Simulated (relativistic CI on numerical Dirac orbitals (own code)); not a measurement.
**Bh22+: sensitivity of the levels to the model**

Base calculation: Dirac-Coulomb-Breit CI, orbitals from a KLI potential per configuration, model QED, unscaled Slater integrals.

CI space (outside the closed core [Xe] 4f14 5d10): 5f5 6s2, 5f7, 5f6 6s, 5f5 6s 6p, 5f4 6s2 6p, 5f4 6s2 5g, 5f4 6s2 7s, 5f4 6s2 8s. Double excitations out of closed p, d and f shells are left out; levels of such configurations are missing from the list, as are those of other unlisted configurations, and high levels can miss mixing partners.

Variants: (1) configuration mixing switched off; (2) Breit term removed. Shifts of the energy above 5f5 6s2 4G°_5/2, in cm⁻¹, for the lowest level and the first level of each name with at least 55 % of one term (blank where a level changes its place among those of its configuration and J or its character, or is not in the variant):

| Level | Base | Δ(1) | Δ(2) |
| --- | --- | --- | --- |
| 5f5 6s2 4G°_5/2 | 0.0 | 0.0 | 0.0 |
| 5f5 6s2 6H°_7/2 | 27712.4 | -491.3 | +1344.7 |
| 5f5 6s2 6F°_1/2 | 40568.1 | -222.9 | +1393.1 |
| 5f5 6s2 2P°_1/2 | 82687.5 | -64.7 | +2193.0 |
| 5f5 6s2 4M°_17/2 | 86160.2 | -695.4 | +3215.1 |
| 5f5 6s2 4P°_1/2 | 126481.3 | +1652.9 | +2769.5 |

At this charge transitions that keep the count of f electrons are usually good to a few per cent. Terms inside the open d or f shell come out 10 to 20 % too wide with unscaled integrals. Levels that differ in their count of f electrons can be misplaced by several ten thousand cm⁻¹, since the correlation energy of f electrons is missing or only estimated; rates across such gaps can be off by orders of magnitude.

Ionisation energy from one configuration of each of the two ions, the ground ones as tabulated or assumed: base 523.056 eV.

LS names give the leading component of a level, which can be under half, so a name can repeat, a term be missing and a line seem to break the LS rules.

Run times: 3 timed runs behind this needed 7.4 to 8.2 s of wall time each, on one thread of AMD EPYC 7R43 (Zen 3). The hosts were shared, so the times are rough.
